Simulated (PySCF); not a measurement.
A survey of ³³S NMR shifts

Theoretical values (PySCF 2.14.0 with density-fitted response routines): geometry: GFN2-xTB, shieldings: GIAO PBE0/pcSseg-1. No relativistic terms, one conformer, rapidly exchanging positions averaged, gas phase.

Shieldings were converted by a linear fit to measured shifts: ³³S (scatter 33.3 ppm rms vs sulfate, solution or neat liquid). A few per cent of atoms miss by over 2 rms, more outside the fitted compound classes.

Task: Give the ³³S shifts of `CN(S(=O)(=O)F)S(=O)(=O)C(F)(F)F`, `CSc1ncns1`, `CC(C)OCS(=O)(=O)O`, `C=CCC(=S)N(C)C`.

Result: 
```csv
compound,environment,δ (ppm)
[CH3:1][N:2]([S:3](=[O:4])(=[O:5])[F:6])[S:7](=[O:8])(=[O:9])[C:10]([F:11])([F:12])[F:13],S3: sulfonyl sulfur,-34
[CH3:1][N:2]([S:3](=[O:4])(=[O:5])[F:6])[S:7](=[O:8])(=[O:9])[C:10]([F:11])([F:12])[F:13],S7: sulfonyl sulfur,-47
[CH3:1][S:2][c:3]1[n:4][cH:5][n:6][s:7]1,S7: aromatic ring sulfur,80
[CH3:1][S:2][c:3]1[n:4][cH:5][n:6][s:7]1,S2: sulfide sulfur,-270
CC(C)OCS(=O)(=O)O,sulfonyl sulfur,-13
C=CCC(=S)N(C)C,thione sulfur,0
```

Task: Order these by ³³S shift, lowest first.
A. CP1CC[PH](=S)CC1
B. COCS(=O)(=O)COC
C. [SiH3]Sc1ccco1
D. [SiH3]Oc1cccs1
E. O=C1C[C@@H](c2cccs2)O1

Result: A (-556 ppm, sulfur bonded to P), C (-429 ppm, sulfur bonded to C, Si), D (-145 ppm, aromatic ring sulfur), E (-96 ppm, aromatic ring sulfur), B (3 ppm, sulfone sulfur).

Time and hardware: 9 timed runs behind this (PBE0/pcSseg-1 NMR shielding; inputs of 11 to 20 atoms) took 19 s to 2.3 min of wall time each (median 45 s), on one thread of AMD EPYC or Intel Xeon at 2.5 GHz (where recorded). Some hosts were shared with other jobs, which can slow a run.
